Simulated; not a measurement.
Basis-set series for `[CH3][GeH]([CH3])[CH3]`. Total charge 0; spin multiplicity 1. The geometry is a stationary point of PBE0-D4/def2-TZVP.

```
functional       basis  functions  energy (Eh)  HOMO (eV)  LUMO (eV)
   PBE0-D4  def2-TZVPP        281  -2196.99701      -8.28       1.09
   PBE0-D4  def2-QZVPP        560  -2197.04872      -8.28       0.63
   ωB97M-V  def2-TZVPP        281  -2197.20061     -10.49       2.46
   ωB97M-V  def2-QZVPP        560  -2197.25132     -10.49       1.74
```

Task: Give the rows for def2-SVP. (Estimate.)

Result: Computed: 
```json
{"functional": "PBE0-D4", "basis": "def2-SVP", "functions": "124", "energy (Eh)": "-2196.60069", "HOMO (eV)": "-8.26", "LUMO (eV)": "1.68"}
{"functional": "ωB97M-V", "basis": "def2-SVP", "functions": "124", "energy (Eh)": "-2196.79466", "HOMO (eV)": "-10.47", "LUMO (eV)": "3.23"}
```

Positive LUMOs are unbound and depend on the basis. Scalar relativity is left out up to krypton.

Wall times of runs on this molecule (14 atoms): PBE0-D4/def2-SVP single point, 0.9 s; PBE0-D4/def2-TZVP vibrational analysis, 2.5 min. They ran on 4 threads of Intel Xeon Platinum 8488C. The hosts were shared, and the program was a development build.
